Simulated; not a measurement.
`[CH3][SbH][SiH3]` + `CCO` → `CC[O][SbH][CH3]` + SiH₄  (cleavage of the Sb–Si bond)

Computed with an electronic-structure code on PBE0-D4/def2-TZVP structures; ΔE is electronic, products minus reactants. CCSD(T)/CBS adds triple-zeta CCSD(T) − MP2 to the extrapolated MP2 energy (def2 sets, frozen cores). This one scheme is used for every species. def2 core potentials past Kr. For Sb outer-core shells are correlated without core-valence functions, which leaves a few kJ/mol of doubt a bond. One conformer a species, not always the lowest.

```tsv
level	ΔE (kJ/mol)
HF/def2-TZVPP	20.0
CCSD(T)/def2-TZVPP	20.7
```

Q: What does CCSD(T)/CBS give? (An estimate is asked.)

A: the program gave: +20.7 kJ/mol. The listed levels differ from it by -0.7, 0.0 kJ/mol.

Largest T1 diagnostic among the species: 0.013.

From PBE to PBE0 (25 % exact exchange), in def2-TZVPP and without D4, ΔE moves by +4.8 kJ/mol. The D4 term adds −5.1 kJ/mol with B3LYP and −3.1 kJ/mol with PBE0; it sums over pairs of atoms, weighted by their polarisabilities, and B3LYP, whose exchange is more repulsive, gets the larger term.

B3LYP here is the variant with VWN-RPA as its local correlation; programs differ in this.

CCSD(T)/CBS has its own doubt, a few kJ/mol and more with outer-core shells, so smaller differences from it don't rank the levels.

Wall-clock times of runs on species here (5 to 14 atoms): PBE0-D4/def2-TZVPP single point (4 runs), 0.45 to 2.2 s each on 2 to 4 threads, plus one NVIDIA H100 GPU for one of the runs; PBE0-D4/def2-TZVP vibrational analysis (3 runs), 9 to 87 s each on 2 to 4 threads. They ran on AMD EPYC 7R13 or Arm Neoverse V2 (where recorded). Some hosts and some GPUs were shared with other jobs. The program was a development build.
